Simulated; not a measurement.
Results of a calculation; reference values are marked as such.
Am LXXIII, 23 electrons, occupied as [Ar] 3d5. Level of theory: scalar-relativistic Kohn-Sham, r2SCAN, spin-polarised, spherical densities, finite nucleus; open shells are filled with parallel spins first (spin-orbit coupling, left out, can overturn this in heavy ions); meta-GGA in the generalised Kohn-Sham scheme; Fermi nuclear charge, rms radius 5.9048 fm (a radial shooting solver on a logarithmic mesh with Libxc functionals).

Normalised radial functions P(r) = r R(r), r in bohr:

r	2p up	3d down
0.001124	0.0539	0.0002
0.001547	0.0894	0.0004
0.002131	0.1480	0.0010
0.002958	0.2467	0.0023
0.004074	0.4027	0.0053
0.00561	0.6485	0.0123
0.007726	1.0224	0.0280
0.01073	1.5776	0.0641
0.01477	2.2989	0.1400
0.02034	3.1374	0.2941
0.02801	3.9056	0.5839
0.03889	4.2812	1.0865
0.05355	3.9167	1.7842
0.07375	2.8135	2.5282
0.1016	1.4549	2.9376
0.1399	0.4806	2.6100
0.1942	0.0815	1.5777
0.2674	0.0061	0.5777
0.3682	0.0001	0.1050

2p up: eigenvalue -25067 eV, 0 radial nodes, <r> = 0.0510 bohr, 90 % of the charge inside 0.0834 bohr. 3d down (empty): eigenvalue -8939.2 eV, 0 radial nodes, <r> = 0.125 bohr, 90 % of the charge inside 0.191 bohr.

Cost: the calculation behind this took 0.12 s of wall time on one thread (processor not recorded).
